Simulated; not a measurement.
CH6BNSi. Total charge 0; spin multiplicity 1. The bonds changed during the relaxation, so this is another structure than the one it started from. The geometry is a stationary point of PBE0-D4/def2-TZVP. It is one conformer, not always the lowest.

```xyz
10

N    -0.729    0.614    0.768
C     0.425    0.674   -0.161
B     0.269   -0.603    0.788
Si    0.188   -0.887   -1.132
H    -1.668    0.598    0.386
H    -0.665    1.232    1.566
H     1.008    1.585   -0.165
H     0.765   -0.952    1.812
H    -1.017   -0.987   -2.010
H     1.423   -1.274   -1.853
```

(1) What is the dipole moment at r2SCAN/def2-TZVPP? (Best estimate.)

(2) And with PBE, B3LYP, ωB97M-V? (An estimate is asked.)

(3) Give the Mulliken charges with r2SCAN, B3LYP, ωB97M-V in def2-TZVPP. (Best estimate.)

Answers

(1) The calculation gave: 3.40 D, with components (-1.87, 2.61, 1.11) D in this frame, pointing from negative to positive charge.

(2) Computed: PBE 3.40 D, B3LYP 3.28 D, ωB97M-V 3.31 D.

(3) The program gave:
```tsv
atom	r2SCAN	B3LYP	ωB97M-V
N1	-0.05	-0.11	-0.07
C2	-0.28	-0.26	-0.26
B3	-0.06	-0.01	-0.10
Si4	0.16	0.10	0.04
H5	0.17	0.17	0.15
H6	0.16	0.16	0.14
H7	0.07	0.10	0.10
H8	0.01	0.03	0.09
H9	-0.10	-0.10	-0.05
H10	-0.08	-0.08	-0.03
```

B3LYP here is the variant with VWN-RPA as its local correlation; programs differ in this.

Wall times of runs on this molecule (10 atoms): PBE0-D4/def2-TZVPP single point, 2.8 s; B97M-V/def2-TZVPP single point, 8.5 s; wB97M-V/def2-TZVPP single point, 10 s; PBE0-D4/def2-TZVP relaxation, 26 s; PBE0-D4/def2-TZVP vibrational analysis, 1.9 min. They ran on 2 threads of AMD EPYC 7B13. The hosts were shared, so the times are rough. The program was a development build.
